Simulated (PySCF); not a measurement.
H3BeBrSi, singlet, geometry from GFN2-xTB (such geometries of metal compounds can be far from the true shape).

PySCF was given this input:
```python
from pyscf import gto, scf, dft
from pyscf.prop import polarizability

mol = gto.M(
    atom='''
Be   -0.381002   -0.148808    0.333470
Br    0.998633    0.379389   -0.951416
Si   -1.888920   -0.717178    1.802844
H    -2.708973   -1.891466    1.483122
H    -2.903067    0.299531    2.107160
H    -1.371222   -1.050955    3.135564
''',
    basis='cc-pvdz',
    charge=0,
    spin=0,
    verbose=4,
)

mf = dft.RKS(mol)
mf.xc = 'pbe0'
mf.kernel()
alpha = mf.Polarizability().polarizability()[2, 2]
print('alpha_zz =', alpha)
```

**Question.** What does this run give for the Mulliken (on the basis functions themselves) charges in atom order, number of basis functions, HOMO energy, polarisability along z?

**Answer.** 
```json
{
 "Mulliken (on the basis functions themselves) charges in atom order": "Be1 0.17, Br2 -0.06, Si3 -0.02, H4 -0.03, H5 -0.03, H6 -0.03",
 "number_of_basis_functions": "74",
 "HOMO energy": "-8.48 eV",
 "polarisability_along_z": "62.2 bohr³"
}
```
